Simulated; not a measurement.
Reactions of Cl3GeH, SMILES `[Cl][GeH]([Cl])[Cl]`.

Gas-phase electronic energies from the program, PBE0-D4/def2-TZVP geometries. CCSD(T)/CBS is the MP2 limit (def2-TZVPP, def2-QZVPP) plus CCSD(T) − MP2 in def2-TZVPP, frozen cores. This one scheme is used for every species, atoms too. Open shells (•) are unrestricted, without spin–orbit coupling. Spin–orbit coupling would lower the free atoms: a little for Cl. def2 core potentials past Kr. For Ge, I, Se outer-core shells are correlated without core-valence functions, so the limit isn't a true one: a few kJ/mol of doubt a bond, and 10 to 20 or more in all where bonds break to atoms. Scalar relativity is left out up to krypton. Each species was taken in one conformer, which may not be the lowest.

```tsv
reaction	MP2/CBS(def2) (kcal/mol)	CCSD(T)/CBS(def2) (kcal/mol)
`[Cl][GeH]([Cl])[Cl]` + `NC1C=C1` → `[NH2][Ge]([Cl])([Cl])[Cl]` + `C1=CC1`	-19.1	-18.2
`[Cl][GeH]([Cl])[Cl]` + `N=C=O` → `O=C=[N][GeH]([Cl])[Cl]` + HCl	5.0	5.0
`[Cl][GeH]([Cl])[Cl]` + H₂Se → `[Cl][GeH]([Cl])[SeH]` + HCl	1.3	1.9
`[Cl][GeH]([Cl])[Cl]` + `C#[C][GeH2][CH2]Cl` → `C#[C][Ge]([Cl])([Cl])[Cl]` + `Cl[CH2][GeH3]`	1.5	1.8
`[Cl][GeH]([Cl])[Cl]` → Cl• + `[Cl][GeH][Cl]`•	104.1	98.5
`[Cl][GeH]([Cl])[Cl]` + `C=C(I)NC` → `C[NH][GeH]([Cl])[Cl]` + `C=C(Cl)I`	21.3	20.4
`[Cl][GeH]([Cl])[Cl]` + `ClCCCl` → `Cl[CH2][GeH]([Cl])[Cl]` + `ClCCl`	31.1	30.7
`[Cl][GeH]([Cl])[Cl]` + `BC([SiH3])[SiH2]F` → `[SiH3][Ge]([Cl])([Cl])[Cl]` + `BC[SiH2]F`	-2.1	-2.8
`[Cl][GeH]([Cl])[Cl]` + `CBC` → `[CH3][GeH]([Cl])[Cl]` + `CBCl`	-8.7	-8.3
`[Cl][GeH]([Cl])[Cl]` + CH₄ → `[CH3][GeH]([Cl])[Cl]` + HCl	16.7	16.1
```

Largest T1 diagnostic: 0.018, for `N=C=O`.

Wall-clock times of runs on species here (2 to 13 atoms): PBE0-D4/def2-TZVPP single point (26 runs), 0.2 to 10 s each on 2 to 4 threads; PBE0-D4/def2-TZVP vibrational analysis (23 runs), 1.5 s to 6 min each on 2 to 4 threads, plus one NVIDIA H100 GPU for one of the runs. They ran on various AMD EPYC, Arm Neoverse and Intel Xeon processors (where recorded). Some hosts and some GPUs were shared, so the times are rough. The program was a development build.
